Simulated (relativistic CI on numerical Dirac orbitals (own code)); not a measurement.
## Md LXXXV: computed level list

These numbers are calculated, not measured: Dirac-Coulomb-Breit CI, orbitals from a KLI potential per configuration, QED by a radiative potential, unscaled Slater integrals (own radial code, finite nucleus).

CI space (outside the closed core [Ne]): 3s2 3p5, 3s2 3p4 3d, 3s 3p6, 3s 3p5 3d, 3s 3p4 3d2, 3p6 3d, 3s2 3p3 3d 4p, 3s2 3p4 4s, 3s2 3p4 4p, 3s 3p4 3d 4s, 3p6 4s, 3s2 3p4 4d, 3p6 4p, 3s2 3p4 4f, 3s 3p5 4s, 3s 3p5 4p, 3p5 3d 4p, 3s 3p5 4d, 3s 3p5 4f, 3s2 3p4 5s, 3s2 3p3 4s 4p, 3s2 3p4 5p, 3s2 3p4 5d, 3s2 3p4 5f, 3s2 3p4 5g, 3s 3p4 4s2, 3s 3p5 5s, 3s2 3p4 6s, 3s2 3p3 3d2, 3s2 3p2 3d3, 3s 3p3 3d3, 3s2 3p2 3d2 4s, 3s2 3p2 3d2 4p, 3s2 3p2 3d2 4d, 3p5 3d2, 3p4 3d3, 3p4 3d2 4s, 3p4 3d2 4p, 3p4 3d2 4d, 3s2 3p3 3d 4s, 3s 3p3 3d2 4s, 3s2 3p2 3d 4s2, 3s2 3p2 3d 4s 4p, 3s2 3p2 3d 4s 4d, 3p5 3d 4s, 3p4 3d 4s2, 3p4 3d 4s 4p, 3p4 3d 4s 4d, 3s2 3p3 4s2, 3s 3p3 3d 4s2, 3s2 3p2 4s2 4p, 3s2 3p2 4s2 4d, 3s2 3p3 4p2, 3s2 3p2 3d 4p2, 3s 3p3 3d 4p2, 3s2 3p2 4s 4p2, 3s2 3p2 4p3, 3s2 3p2 4p2 4d. Double excitations out of closed p, d and f shells are left out; levels of such configurations are missing from the list, as are those of other unlisted configurations, and high levels can miss mixing partners. These lack a partner that the ground configuration has and come out too high: 3s2 3p4 4f, 3s 3p5 4p, 3s 3p5 4d, 3s 3p5 4f, 3s2 3p4 5s.

The lowest level is 3s2 3p5 2P°_3/2, with 100 % of that term; Hund's rules for 3s2 3p5 give 2P° with J = 3/2, in agreement.

```csv
No.,Configuration,Term,J,E (10³ cm⁻¹),%,Next component (%),Lifetime (s),jj configuration (%)
1,3s2 3p5,2P°,3/2,0.0,100,,,3p3/2^3 (100)
2,3s2 3p4 3d,2D,3/2,2859.8,34,34 4D,1.54e-10,3p3/2^2 3d3/2 (100)
3,3s2 3p4 3d,4D,5/2,2944.1,32,28 2F,5.43e-11,3p3/2^2 3d3/2 (99)
4,3s2 3p4 3d,4P,1/2,2954.2,53,24 2P,1.84e-11,3p3/2^2 3d3/2 (100)
5,3s2 3p4 3d,2F,7/2,2957.1,38,30 2G,3.03e-02,3p3/2^2 3d3/2 (100)
6,3s2 3p4 3d,2D,3/2,3211.8,65,19 4F,1.03e-10,3p3/2^2 3d3/2 (100)
7,3s2 3p4 3d,2F,7/2,5552.9,49,41 4D,5.16e-09,3p3/2^2 3d5/2 (100)
8,3s2 3p4 3d,4F,9/2,5568.2,67,33 2G,5.27e-09,3p3/2^2 3d5/2 (100)
9,3s2 3p4 3d,2P,1/2,5691.9,64,21 2S,1.42e-12,3p3/2^2 3d5/2 (100)
10,3s2 3p3 3d2,4F°,3/2,5900.6,27,25 2D°,2.55e-11,3p3/2 3d3/2^2 (100)
11,3s2 3p4 3d,2D,5/2,5930.3,56,21 4P,4.93e-10,3p3/2^2 3d5/2 (100)
12,3s2 3p3 3d2,2F°,5/2,5982.1,24,22 4F°,1.73e-11,3p3/2 3d3/2^2 (99)
13,3s2 3p3 3d2,2G°,7/2,5986.4,27,21 2F°,3.67e-11,3p3/2 3d3/2^2 (100)
14,3s2 3p3 3d2,4D°,1/2,5990.5,48,28 2P°,1.06e-11,3p3/2 3d3/2^2 (100)
15,3s2 3p4 3d,2P,3/2,6012.8,45,33 2D,3.78e-13,3p3/2^2 3d5/2 (99)
16,3s2 3p4 3d,2D,5/2,6060.2,63,19 4D,2.70e-13,3p3/2^2 3d5/2 (99)
17,3s2 3p3 3d2,2P°,3/2,6310.4,24,20 2D°,1.84e-11,3p3/2 3d3/2^2 (99)
18,3s2 3p3 3d2,4G°,9/2,8548.0,33,17 2G°,4.10e-11,3p3/2 3d3/2 3d5/2 (100)
19,3s2 3p3 3d2,4F°,7/2,8612.4,22,22 2F°,4.47e-12,3p3/2 3d3/2 3d5/2 (100)
20,3s2 3p3 3d2,4D°,3/2,8755.7,34,19 2D°,8.15e-13,3p3/2 3d3/2 3d5/2 (100)
21,3s2 3p3 3d2,2F°,5/2,8758.1,24,17 4D°,8.82e-13,3p3/2 3d3/2 3d5/2 (100)
22,3s2 3p3 3d2,2H°,11/2,8760.0,43,31 4G°,8.34e-11,3p3/2 3d3/2 3d5/2 (99)
23,3s2 3p3 3d2,4P°,1/2,8761.7,40,22 2S°,8.78e-13,3p3/2 3d3/2 3d5/2 (100)
24,3s2 3p3 3d2,4D°,5/2,8767.9,27,18 4P°,2.70e-12,3p3/2 3d3/2 3d5/2 (100)
25,3s2 3p3 3d2,2F°,7/2,8828.1,31,28 2G°,9.80e-13,3p3/2 3d3/2 3d5/2 (100)
26,3s2 3p3 3d2,2G°,7/2,8973.5,24,21 2F°,3.36e-13,3p3/2 3d3/2 3d5/2 (99)
27,3s2 3p3 3d2,2D°,5/2,8976.3,26,20 4F°,3.54e-13,3p3/2 3d3/2 3d5/2 (99)
28,3s2 3p3 3d2,2P°,3/2,9026.0,23,18 4P°,3.31e-13,3p3/2 3d3/2 3d5/2 (99)
29,3s2 3p3 3d2,2G°,9/2,9038.3,39,25 2H°,3.07e-13,3p3/2 3d3/2 3d5/2 (100)
30,3s2 3p3 3d2,2D°,3/2,9136.2,26,25 4F°,4.44e-13,3p3/2 3d3/2 3d5/2 (99)
31,3s2 3p2 3d3,4F,3/2,9144.6,33,25 2D,7.79e-12,3p1/2^2 3d3/2^3 (100)
32,3s2 3p3 3d2,2F°,5/2,9204.4,47,22 2D°,4.42e-13,3p3/2 3d3/2 3d5/2 (100)
33,3s2 3p3 3d2,2P°,1/2,9242.7,49,35 4D°,4.46e-13,3p3/2 3d3/2 3d5/2 (99)
34,3s2 3p3 3d2,4G°,11/2,11378.6,44,24 2H°,9.46e-13,3p3/2 3d5/2^2 (99)
35,3s2 3p3 3d2,2D°,5/2,11501.5,31,22 2F°,6.38e-13,3p3/2 3d5/2^2 (99)
36,3s2 3p3 3d2,2F°,7/2,11533.9,31,30 4D°,7.45e-13,3p3/2 3d5/2^2 (100)
37,3s2 3p3 3d2,4F°,9/2,11572.7,42,27 2G°,3.15e-13,3p3/2 3d5/2^2 (100)
38,3s2 3p3 3d2,2P°,1/2,11738.5,48,20 4D°,2.63e-13,3p3/2 3d5/2^2 (99)
39,3s2 3p2 3d3,4F,5/2,11861.3,33,18 6G,5.38e-13,3p1/2^2 3d3/2^2 3d5/2 (100)
40,3s2 3p3 3d2,2F°,7/2,11917.3,34,24 4D°,1.88e-13,3p3/2 3d5/2^2 (99)
41,3s2 3p2 3d3,4P,3/2,11936.4,19,18 4F,5.10e-13,3p1/2^2 3d3/2^2 3d5/2 (100)
42,3s2 3p3 3d2,2D°,5/2,11956.8,32,22 2F°,2.83e-13,3p3/2 3d5/2^2 (100)
43,3s2 3p3 3d2,2P°,3/2,11963.7,33,22 2D°,4.58e-13,3p3/2 3d5/2^2 (100)
44,3s2 3p2 3d3,2H,9/2,11969.4,27,23 2G,4.90e-13,3p1/2^2 3d3/2^2 3d5/2 (100)
45,3s2 3p2 3d3,2G,7/2,11989.1,26,18 2F,4.89e-13,3p1/2^2 3d3/2^2 3d5/2 (100)
```

Energies count from the lowest computed level; ° marks odd parity; lifetimes are radiative, by E1, M1, E2, M2, E3 decay to levels of this space only. Filled j subshells are mostly left out of the jj labels.

The mean weight of the leading LS term, summed over parents, in these 45 levels is 39 %, and that of the leading jj configuration (from the same eigenvectors) 100 %, so jj coupling describes them better and the LS labels are nominal.

At this charge energies of transitions that change n are usually good to better than 1 %, and those within a shell (Δn = 0) to a few per cent.

LS names give the leading component of a level, which can be under half, so a name can repeat, a term be missing and a line seem to break the LS rules.

Time and hardware: the calculation behind this took 21 s on one thread of Arm Neoverse N1. The host was shared with other jobs.
